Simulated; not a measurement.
Diatomic AsF, multiplicity 3 (the spin of the measured ground state). No spin–orbit coupling. As is treated without relativity.

D_e counts from the fitted minimum to each atom's lowest state at the same level, without counterpoise.

Correlated levels freeze the inner cores; with def2 sets outer-core shells near the valence are correlated too.

Run with Gaussian orbitals. Each number belongs to the level named beside it.

Q: One of these levels gives 4.624 eV for the bond energy D_e. Which?
(A) CCSD/def2-TZVPP
(B) PBE/def2-TZVPP
(C) SVWN5/def2-TZVPP

A: B, PBE/def2-TZVPP. The others give 5.515 (SVWN5/def2-TZVPP), 3.794 (CCSD/def2-TZVPP)
